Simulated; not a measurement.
Q: The mean radii <r> (bohr) of the occupied orbitals of an atom or ion are listed with their occupations. Calculated with a radial shooting solver on a logarithmic mesh with Libxc functionals: scalar-relativistic Kohn-Sham, PBE, spin-polarised, spherical densities, finite nucleus; Fermi nuclear charge, rms radius of each element as measured or else 0.836 A^(1/3) + 0.57 fm.

orbital  occ.      <r>
1s up       1  0.01301
1s down     1  0.01301
2s up       1  0.05460
2s down     1  0.05460
2p up       3  0.05132
2p down     3  0.05132
3s up       1   0.1409
3s down     1   0.1409
3p up       3   0.1459
3p down     3   0.1459
3d up       5   0.1329
3d down     5   0.1329
4s up       1   0.3040
4s down     1   0.3040
4p up       3   0.3287
4p down     3   0.3286
4d up       5   0.3403
4d down     5   0.3403
4f up       7   0.3332
4f down     7   0.3332
5s up       1   0.6230
5s down     1   0.6225
5p up       3   0.6987
5p down     3   0.6978
5d up       5   0.7998
5d down     5   0.7982
6s up       1    1.251
6p up       3    1.437
6p down     3    1.444
5f up       1    1.017

Name the element and its charge. Open shells, if any, are filled with parallel spins first.

A: Z = 95, americium, charge +9: Am9+ in [Xe] 4f14 5d10 5f1 6s1 6p6. The 1s radius gives Z: for a bare nucleus <r> = (2 gamma + 1)/(2Z) with gamma = sqrt(1 - (Z/c)^2), 0.01285 bohr for Z = 95, and screening makes it slightly larger (0.01301 here). The occupations add up to 86, and the charge is Z minus that.

Run time: the run behind this took 0.39 s (wall time) on one thread (processor not recorded).
